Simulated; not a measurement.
`F[SiH2][SiH](F)Br` + H₂O → `O[SiH](F)[SiH2]F` + HBr at 298.15 K and 1 bar (formal hydrolysis of the Si–Br bond).

Program: an electronic-structure code. Geometries: PBE0-D4/def2-TZVP. ΔE: electronic, gas phase. CCSD(T)/CBS adds triple-zeta CCSD(T) − MP2 to the extrapolated MP2 energy (def2 sets, frozen cores). This one scheme is used for every species. For Br outer-core shells are correlated without core-valence functions, which leaves a few kJ/mol of doubt a bond. Scalar relativity is left out up to krypton. One conformer a species, not always the lowest.

```
            species  CCSD(T)/CBS energy (Eh)  H − E (kJ/mol)  S (J/(mol·K))
`F[SiH2][SiH](F)Br`              -3353.03256           109.7          379.1
                H₂O                -76.37941            66.4          188.7
 `O[SiH](F)[SiH2]F`               -855.49429           144.1          362.9
                HBr              -2573.91920            24.6          198.6
```

H − E and S are ideal-gas, rigid-rotor, harmonic terms from PBE0-D4/def2-TZVP, for one conformer and one mirror image of each species. 1 Eh = 2625.50 kJ/mol, R = 8.31446 J/(mol·K).

Task: By hand: ΔE, ΔH, ΔS and ΔG.

Result: ΔE = (-855.49429) + (-2573.91920) − (-3353.03256) − (-76.37941) = -0.00152 Eh = -4.0 kJ/mol. Δ(H − E) = 144.1 + 24.6 − 109.7 − 66.4 = -7.4, so ΔH = -11.4 kJ/mol. ΔS = 362.9 + 198.6 − 379.1 − 188.7 = -6.3 J/(mol·K). ΔG = -11.4 − 298.15 × (-6.3)/1000 = -9.5 kJ/mol.

Task: By hand: the equilibrium constant, and the temperature at which ΔG would vanish if ΔH and ΔS stayed fixed.

Result: log₁₀ K = −ΔG/(RT ln 10) = 1.7. ΔG = 0 at ΔH/ΔS = 1810 K, though so small a ΔS makes that figure unsure.

The number of gas molecules stays the same, so ΔS is small and ΔH decides. A doubt of 5 kJ/mol in ΔE shifts log₁₀ K by 0.9 here. Other conformers and mirror images would add mixing entropy, several J/(mol·K) or more a flexible species. Modes under 60 cm⁻¹, often nearly free rotors, make the harmonic entropy too high. These are equilibria of isolated gas molecules and say nothing of rates. Largest T1 diagnostic: 0.012 (customary marks: 0.02 for closed shells, 0.045 for open ones).

Wall times of runs on species here (2 to 9 atoms): PBE0-D4/def2-TZVP relaxation (4 runs), 0.8 to 34 s each; PBE0-D4/def2-TZVP vibrational analysis (4 runs), 0.8 to 76 s each. They ran on 2 to 4 threads of various AMD EPYC and Arm Neoverse processors (where recorded). Some hosts were shared with other jobs. The program was a development build.
